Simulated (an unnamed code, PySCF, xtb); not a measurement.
Energy difference R1 → 2 P1, each structure at its B3LYP-D3(BJ)/def2-SVP stationary point, reached from a drawn start (curvature not checked).
R1: C4F8 (SMILES FC1(F)C(F)(F)C(F)(F)C1(F)F), charge 0, multiplicity 1. The ring is planar at this stationary point; the gas-phase molecule is puckered.
P1: C2F4 (SMILES FC(F)=C(F)F), charge 0, multiplicity 1.

P less R. No zero-point or thermal terms.

Correlated levels freeze the cores.

The values were computed with the unnamed code (Gaussian basis) for Hartree–Fock, density functionals and correlated methods; PySCF for the D3/D4 terms; xtb for the GFN methods. No computed number here is a measurement.

```
level              reaction energy (eV)
-----------------  --------------------
GFN1-xTB                          1.749
HF/cc-pVDZ                        2.210
PBE/def2-TZVPP                    1.843
PBE-D4/def2-TZVPP                 1.985
PBE0/def2-TZVPP                   2.160
MP2/cc-pVDZ                       2.313
MP2/cc-pVQZ                       2.374
SCS-MP2/cc-pVDZ                   2.205
CCSD(T)/cc-pVDZ                       ?
```

What belongs in the gaps?


- CCSD(T)/cc-pVDZ, reaction energy (eV): 2.188

The unnamed code is a first-principles code.
